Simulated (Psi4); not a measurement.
H₅AlAs₂ (SMILES [AsH2][AlH][AsH2]), singlet, geometry from GFN2-xTB (such geometries of metal compounds can be far from the true shape).

Here is a job for Psi4.
```
memory 2 GB

molecule mol {
0 1
Al    0.731234    0.002213   -0.474460
As    0.310237   -2.049183    0.737094
H    -1.056503   -1.832555    0.086866
H    -0.116813   -1.037637    1.800024
As   -0.639743    1.990481   -0.569262
H     0.694434    2.628219   -0.898697
H    -0.245250    2.032098    0.906647
H     2.091800    0.118278   -1.265337
}

set {
  basis def2-sv(p)
  reference rks
}

energy('r2scan')
print_variables()
```

Q: Predict the nuclear repulsion energy from Psi4 with R2SCAN/def2-SV(P).

A: 409.3615 Eh

Q: Estimate the dipole moment that R2SCAN/def2-SV(P) returns for this input.

A: 0.26 D

Q: Roughly what does it cost on one core?

A: very roughly 21 core-seconds.
